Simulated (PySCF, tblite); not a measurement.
Isomers of [C6H12N3]+ (charge +1). Calculated harmonic vibrations of the isolated species, GFN2-xTB (tblite), most abundant isotopes, no scaling. Against measured fundamentals such values can be off by several per cent, at times by over 20. One conformer each.

Electronic energies: PBE0/pcSseg-1 single points on the GFN2-xTB geometries (PySCF, gas phase).

```
            SMILES  electronic energy, lowest = 0 (kcal/mol)
Cc1c(C)[n+](C)nn1C                                       0.0
  CCn1n[n+](C)cc1C                                       5.3
CCn1cc(C)[n+](C)n1                                       5.0
CC(C)[n+]1ccn(C)n1                                      10.3
```

Task: How do GFN2-xTB zero-point energies change the relative energies?

Result: 
```csv
SMILES,ZPE (kcal/mol),of it from modes above 1550 cm⁻¹,electronic (kcal/mol),"with ZPE, lowest = 0 (kcal/mol)",lowest mode (cm⁻¹),rings
Cc1c(C)[n+](C)nn1C,112.1,54.4,0.0,0.0,88,1
CCn1cc(C)[n+](C)n1,112.7,54.6,5.0,5.7,35,1
CCn1n[n+](C)cc1C,112.7,54.6,5.3,6.0,49,1
CC(C)[n+]1ccn(C)n1,113.0,52.7,10.3,11.2,29,1
```

The zero-point energies span 0.9 kcal/mol, from `Cc1c(C)[n+](C)nn1C` to `CC(C)[n+]1ccn(C)n1`. The order is unchanged.

Task: And how do the electronic energies of GFN2-xTB itself compare?

Result: `Cc1c(C)[n+](C)nn1C` 0.0; `CCn1cc(C)[n+](C)n1` 5.6; `CCn1n[n+](C)cc1C` 6.1; `CC(C)[n+]1ccn(C)n1` 10.8 kcal/mol, lowest = 0. Against the energies above, taken from the same isomer `Cc1c(C)[n+](C)nn1C`, the largest difference is 0.8 kcal/mol.

Task: What do entropy and thermal enthalpy add at 298.15 K and 1 bar (rigid rotor, harmonic oscillator, one conformer each)?

Result: 
```
            SMILES  point group  symmetry number  S (cal/(mol K))  H − H(0) (kcal/mol)  ZPE + H − H(0) − TS (kcal/mol)
Cc1c(C)[n+](C)nn1C          C2v                2             97.6                 7.20                            90.2
CCn1cc(C)[n+](C)n1           C1                1             98.2                 6.89                            90.3
  CCn1n[n+](C)cc1C           C1                1             98.3                 6.92                            90.3
```

Not tabulated: `CC(C)[n+]1ccn(C)n1` (point group not settled).

Wall-clock times with 21 atoms in the input, where recorded: PBE0/pcSseg-1 NMR shielding in PySCF (4 runs), 50 s to 2.7 min each. They ran on one thread of Intel Xeon Platinum 8488C (where recorded). Some hosts were shared, so the times are rough.
